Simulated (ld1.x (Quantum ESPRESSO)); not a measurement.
Pseudopotential generation for ruthenium: TM, PBE, scalar-relativistic.

Input for ld1.x (Quantum ESPRESSO) 7.5:

```
&input
   title='Ru', zed=44., rel=1, dft='PBE', iswitch=3,
   config='[Kr] 4d7 5s0.5 5p0',
   nld=3, rlderiv=2.35, eminld=-8.0, emaxld=5.0, deld=0.04
 /
 &inputp
   pseudotype=2, tm=.true., lloc=0,
   nlcc=.false.,
   file_pseudopw='Ru.UPF', file_wfcaegen='ae.wfc', file_wfcncgen='nc.wfc', file_beta='beta', file_chi='chi'
 /
3
4P  2  1   6.00   0.00  1.90  1.90  0.0
4D  3  2   7.00   0.00  2.15  2.15  0.0
4S  1  0   2.00   0.00  1.10  1.10  0.0
 &test
   configts(1)='4s2 4p6 4d7 5s0.5 5p0'
 /
```

Command:

```bash
ld1.x < Ru.in > Ru.out
```

Output (shortened: banner, matrices, multipoles, cross overlaps and the repeated all-electron block are left out):

```
Program LD1 v.7.5
     --------------------------- All-electron run ----------------------------

     Ru
     scalar relativistic calculation

     atomic number is 44.00
     dft =PBE   lsd =0 sic =0 latt =0  beta=0.20 tr2=1.0E-14
     Exchange-correlation= PBE
                           (   1   4   3   4   0   0   0)
     mesh =1233 r(mesh) = 101.06970 a.u. xmin = -7.00 dx = 0.01250
     1 Ry =  13.60569312 eV, c = 137.03599908

     n l     nl                  e(Ry)          e(Ha)          e(eV)
     1 0     1S 1( 2.00)     -1612.6433      -806.3216    -21941.1293
     2 0     2S 1( 2.00)      -232.0818      -116.0409     -3157.6343
     2 1     2P 1( 6.00)      -207.8781      -103.9391     -2828.3263
     3 0     3S 1( 2.00)       -41.0807       -20.5403      -558.9313
     3 1     3P 1( 6.00)       -33.1265       -16.5633      -450.7097
     4 0     4S 1( 2.00)        -5.8727        -2.9364       -79.9026
     4 1     4P 1( 6.00)        -3.6724        -1.8362       -49.9661
     3 2     3D 1(10.00)       -20.3296       -10.1648      -276.5983
     4 2     4D 1( 7.00)        -0.6409        -0.3204        -8.7197
     5 0     5S 1( 0.50)        -0.5334        -0.2667        -7.2568
     5 1     5P 1( 0.00)        -0.2481        -0.1241        -3.3762

     final scf error:  7.3E-15 reached in  29 iterations

     Etot =   -9061.300168 Ry,   -4530.650084 Ha, -123285.269375 eV

     Ekin =    9370.308346 Ry,    4685.154173 Ha,  127489.539818 eV
     Encl =  -21847.815930 Ry,  -10923.907965 Ha, -297254.678947 eV
     Eh   =    3682.814791 Ry,    1841.407396 Ha,   50107.247876 eV
     Exc  =    -266.607375 Ry,    -133.303687 Ha,   -3627.378122 eV

     normalization and overlap integrals

     s(1S/1S) =  1.000000  <r> =   0.0334  <r2> =    0.0015  r(max) =   0.0216
     s(2S/2S) =  1.000000  <r> =   0.1457  <r2> =    0.0250  r(max) =   0.1229
     s(2P/2P) =  1.000000  <r> =   0.1270  <r2> =    0.0197  r(max) =   0.0981
     s(3S/3S) =  1.000000  <r> =   0.4027  <r2> =    0.1856  r(max) =   0.3600
     s(3P/3P) =  1.000000  <r> =   0.4030  <r2> =    0.1888  r(max) =   0.3555
     s(4S/4S) =  1.000000  <r> =   1.0193  <r2> =    1.1781  r(max) =   0.9193
     s(4P/4P) =  1.000000  <r> =   1.1290  <r2> =    1.4629  r(max) =   0.9785
     s(3D/3D) =  1.000000  <r> =   0.3841  <r2> =    0.1767  r(max) =   0.3022
     s(4D/4D) =  1.000000  <r> =   1.6717  <r2> =    3.4660  r(max) =   1.2102
     s(5S/5S) =  1.000000  <r> =   3.2071  <r2> =   11.7899  r(max) =   2.6600
     s(5P/5P) =  1.000000  <r> =   4.4150  <r2> =   22.6056  r(max) =   3.5460

     ------------------------ End of All-electron run ------------------------

     --------------------- Generating NC pseudopotential ---------------------

      Generating local pot.: lloc=0, matching radius rcloc =   1.1000

      Wfc   4P  rcut= 1.898  Using Troullier-Martins method

      Wfc   4D  rcut= 2.151  Using Troullier-Martins method

     ------------------- End of pseudopotential generation -------------------

     Computing logarithmic derivative in   2.36217
     Computing logarithmic derivative in   2.36217
     Computing the partial wave expansion
       no projector for channel:   0
     R is outside the sphere for l=    1 j= 0.00
     R is outside the sphere for l=    2 j= 0.00

     ---------------------- Testing the pseudopotential ----------------------

     Ru
     scalar relativistic calculation

     atomic number is 44.00   valence charge is 16.00
     dft =PBE   lsd =0 sic =0 latt =0  beta=0.20 tr2=1.0E-14
     mesh =1233 r(mesh) = 101.06970 xmin = -7.00 dx = 0.01250

     n l     nl             e AE (Ry)        e PS (Ry)    De AE-PS (Ry)
     1 0     4S   1( 2.00)       -5.87273       -5.87282        0.00009
     2 1     4P   1( 6.00)       -3.67244       -3.67244       -0.00000
     3 2     4D   1( 7.00)       -0.64088       -0.64089        0.00000
     2 0     5S   1( 0.50)       -0.53337       -0.53986        0.00650  !
     3 1     5P   1( 0.00)       -0.24815       -0.25628        0.00813  !

     eps = 6.7E-16  iter = 18

     Etot =   -9061.300168 Ry,   -4530.650084 Ha, -123285.269375 eV
     Etotps =  -188.853758 Ry,     -94.426879 Ha,   -2569.486280 eV

     Ekin =      65.317387 Ry,      32.658693 Ha,     888.688318 eV
     Encl =    -385.417411 Ry,    -192.708706 Ha,   -5243.871024 eV
     Ehrt =     156.222830 Ry,      78.111415 Ha,    2125.519888 eV
     Ecxc =     -19.624153 Ry,      -9.812076 Ha,    -267.000203 eV
     Epseu=      -5.352411 Ry,      -2.676205 Ha,     -72.823258 eV

     ---------------------- End of pseudopotential test ----------------------
```

Generation and configuration tests took about 4.5 s on one core of a shared server CPU.

Transferability test of the new file with ld1.x, input:

```
&input
   title='Ru', zed=44., rel=1, dft='PBE', iswitch=2,
   config='[Kr] 4d7 5s0.5 5p0'
 /
 &test
   file_pseudo='Ru.UPF', nconf=8,
   configts(1)='4s2 4p6 4d7 5s0.5 5p0',
   configts(2)='4s2 4p6 4d7 5s1 5p0',
   configts(3)='4s2 4p6 4d7 5s0 5p0',
   configts(4)='4s2 4p6 4d6 5s0 5p0',
   configts(5)='4s2 4p6 4d6 5s1 5p1',
   configts(6)='4s1 4p6 4d7 5s1 5p0',
   configts(7)='4s2 4p5 4d7 5s1 5p0',
   configts(8)='4s2 4p6 4d6 5s2 5p0'
 /
```

```bash
ld1.x < Ru.test.in > Ru.test.out
```

Pseudopotential blocks of its output, shortened (energy terms left out):

```
     ---------------------- Testing the pseudopotential ----------------------

     n l     nl             e AE (Ry)        e PS (Ry)    De AE-PS (Ry)
     1 0     4S   1( 2.00)       -5.87273       -5.87282        0.00009
     2 1     4P   1( 6.00)       -3.67244       -3.67244       -0.00000
     3 2     4D   1( 7.00)       -0.64088       -0.64089        0.00000
     2 0     5S   1( 0.50)       -0.53337       -0.53986        0.00650  !
     3 1     5P   1( 0.00)       -0.24815       -0.25628        0.00813  !

     eps = 5.9E-16  iter = 18

     Etot =   -9061.300168 Ry,   -4530.650084 Ha, -123285.269375 eV
     Etotps =  -188.853758 Ry,     -94.426879 Ha,   -2569.486280 eV

     ---------------------- End of pseudopotential test ----------------------

          ---------------------- Testing the pseudopotential ----------------------

     n l     nl             e AE (Ry)        e PS (Ry)    De AE-PS (Ry)
     1 0     4S   1( 2.00)       -5.61314       -5.61104       -0.00210
     2 1     4P   1( 6.00)       -3.41149       -3.40955       -0.00195
     3 2     4D   1( 7.00)       -0.38235       -0.38079       -0.00156
     2 0     5S   1( 1.00)       -0.31159       -0.31638        0.00480
     3 1     5P   1( 0.00)       -0.06706       -0.07153        0.00447

     eps = 3.0E-15  iter = 20

     Etot =   -9061.510603 Ry,   -4530.755302 Ha, -123288.132501 eV
     Etotps =  -189.067058 Ry,     -94.533529 Ha,   -2572.388373 eV
     dEtot_ae =      -0.210436 Ry
     dEtot_ps =      -0.213300 Ry,   Delta E=       0.002864 Ry

     ---------------------- End of pseudopotential test ----------------------

          ---------------------- Testing the pseudopotential ----------------------

     n l     nl             e AE (Ry)        e PS (Ry)    De AE-PS (Ry)
     1 0     4S   1( 2.00)       -6.15718       -6.15983        0.00265
     2 1     4P   1( 6.00)       -3.95809       -3.96035        0.00226
     3 2     4D   1( 7.00)       -0.92189       -0.92366        0.00177
     2 0     5S   1( 0.00)       -0.77142       -0.77979        0.00837  !
     3 1     5P   1( 0.00)       -0.44984       -0.46215        0.01231  !

     eps = 2.0E-15  iter = 18

     Etot =   -9060.974636 Ry,   -4530.487318 Ha, -123280.840289 eV
     Etotps =  -188.524459 Ry,     -94.262229 Ha,   -2565.005930 eV
     dEtot_ae =       0.325532 Ry
     dEtot_ps =       0.329300 Ry,   Delta E=      -0.003768 Ry

     ---------------------- End of pseudopotential test ----------------------

          ---------------------- Testing the pseudopotential ----------------------

     n l     nl             e AE (Ry)        e PS (Ry)    De AE-PS (Ry)
     1 0     4S   1( 2.00)       -7.09306       -7.09483        0.00178
     2 1     4P   1( 6.00)       -4.88131       -4.88346        0.00215
     3 2     4D   1( 6.00)       -1.77401       -1.77580        0.00180
     2 0     5S   1( 0.00)       -1.40128       -1.41399        0.01271  !
     3 1     5P   1( 0.00)       -0.98924       -1.01634        0.02711  !

     eps = 4.7E-16  iter = 16

     Etot =   -9059.637961 Ry,   -4529.818980 Ha, -123262.653900 eV
     Etotps =  -187.185855 Ry,     -93.592927 Ha,   -2546.793296 eV
     dEtot_ae =       1.662207 Ry
     dEtot_ps =       1.667904 Ry,   Delta E=      -0.005697 Ry

     ---------------------- End of pseudopotential test ----------------------

          ---------------------- Testing the pseudopotential ----------------------

     n l     nl             e AE (Ry)        e PS (Ry)    De AE-PS (Ry)
     1 0     4S   1( 2.00)       -5.97341       -5.95535       -0.01806  !
     2 1     4P   1( 6.00)       -3.76083       -3.74416       -0.01667  !
     3 2     4D   1( 6.00)       -0.67286       -0.65933       -0.01354  !
     2 0     5S   1( 1.00)       -0.45387       -0.45392        0.00005
     3 1     5P   1( 1.00)       -0.15422       -0.15864        0.00442

     eps = 9.5E-15  iter = 18

     Etot =   -9061.095102 Ry,   -4530.547551 Ha, -123282.479317 eV
     Etotps =  -188.663003 Ry,     -94.331502 Ha,   -2566.890926 eV
     dEtot_ae =       0.205065 Ry
     dEtot_ps =       0.190755 Ry,   Delta E=       0.014310 Ry

     ---------------------- End of pseudopotential test ----------------------

          ---------------------- Testing the pseudopotential ----------------------

     n l     nl             e AE (Ry)        e PS (Ry)    De AE-PS (Ry)
     1 0     4S   1( 1.00)       -6.58167       -6.58234        0.00066
     2 1     4P   1( 6.00)       -4.35220       -4.35725        0.00505  !
     3 2     4D   1( 7.00)       -1.21249       -1.20843       -0.00406
     2 0     5S   1( 1.00)       -0.87666       -0.88638        0.00972  !
     3 1     5P   1( 0.00)       -0.51895       -0.53888        0.01993  !

     eps = 4.1E-15  iter = 20

     Etot =   -9055.433017 Ry,   -4527.716508 Ha, -123205.442725 eV
     Etotps =  -182.988044 Ry,     -91.494022 Ha,   -2489.679176 eV
     dEtot_ae =       5.867151 Ry
     dEtot_ps =       5.865714 Ry,   Delta E=       0.001437 Ry

     ---------------------- End of pseudopotential test ----------------------

          ---------------------- Testing the pseudopotential ----------------------

     n l     nl             e AE (Ry)        e PS (Ry)    De AE-PS (Ry)
     1 0     4S   1( 2.00)       -6.55139       -6.55695        0.00555  !
     2 1     4P   1( 5.00)       -4.32687       -4.33407        0.00721  !
     3 2     4D   1( 7.00)       -1.19938       -1.19666       -0.00272
     2 0     5S   1( 1.00)       -0.87746       -0.88667        0.00921  !
     3 1     5P   1( 0.00)       -0.51979       -0.53878        0.01899  !

     eps = 6.8E-15  iter = 19

     Etot =   -9057.659995 Ry,   -4528.829998 Ha, -123235.742307 eV
     Etotps =  -185.212032 Ry,     -92.606016 Ha,   -2519.938072 eV
     dEtot_ae =       3.640172 Ry
     dEtot_ps =       3.641726 Ry,   Delta E=      -0.001554 Ry

     ---------------------- End of pseudopotential test ----------------------

          ---------------------- Testing the pseudopotential ----------------------

     n l     nl             e AE (Ry)        e PS (Ry)    De AE-PS (Ry)
     1 0     4S   1( 2.00)       -5.85824       -5.84935       -0.00889  !
     2 1     4P   1( 6.00)       -3.64532       -3.63770       -0.00762  !
     3 2     4D   1( 6.00)       -0.56373       -0.55797       -0.00577  !
     2 0     5S   1( 2.00)       -0.38127       -0.38577        0.00450
     3 1     5P   1( 0.00)       -0.09996       -0.10653        0.00657  !

     eps = 5.8E-15  iter = 19

     Etot =   -9061.385604 Ry,   -4530.692802 Ha, -123286.431803 eV
     Etotps =  -188.950337 Ry,     -94.475169 Ha,   -2570.800302 eV
     dEtot_ae =      -0.085437 Ry
     dEtot_ps =      -0.096579 Ry,   Delta E=       0.011142 Ry

     ---------------------- End of pseudopotential test ----------------------
```
